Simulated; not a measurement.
Results of a calculation; reference values are marked as such.
These are the eigenvalues of the occupied orbitals of an atom or ion with whole-number occupations (hartree). Code: a radial shooting solver on a logarithmic mesh with Libxc functionals. Model: Dirac Kohn-Sham, B86b exchange with PBE correlation, spin-unpolarised, spherical densities, point nucleus.

orbital  eigenvalue
1s1/2     -5654.293
2s1/2     -1104.577
2p1/2     -1067.842
2p3/2     -816.2081
3s1/2     -288.4194
3p1/2     -271.9263
3p3/2     -212.2385
3d3/2     -187.7452
3d5/2     -176.5938
4s1/2     -78.15070
4p1/2     -70.52093
4p3/2     -54.10391
4d3/2     -42.50712
4d5/2     -39.65595
4f5/2     -24.37744
4f7/2     -23.57166
5s1/2     -18.34005
5p1/2     -15.15299
5p3/2     -10.79555
5d3/2      -6.24559
5d5/2      -5.61003
6s1/2      -2.68363
6p1/2      -1.71783
6p3/2      -1.03802
5f5/2      -0.56601
5f7/2      -0.46859
7s1/2      -0.24051
7p1/2      -0.10052
7p3/2      -0.06079

Which element is it, and in what charge state? The configuration may be excited. Open shells, if any, are shared by 2j + 1.

Answer. Z = 103, lawrencium, charge 0: Lr in [Rn] 5f14 7s2 7p1. The list shows which subshells hold electrons but not how many an open one holds; the 1s level, -5654.3 hartree, gives Z - s = 106.3 by -(Z - s)^2/2, which with screening and relativity narrows Z to a few neighbours, and the depths of the outer levels then fix element, charge and occupations together.

The calculation behind this took 0.2 s on one thread (processor not recorded).
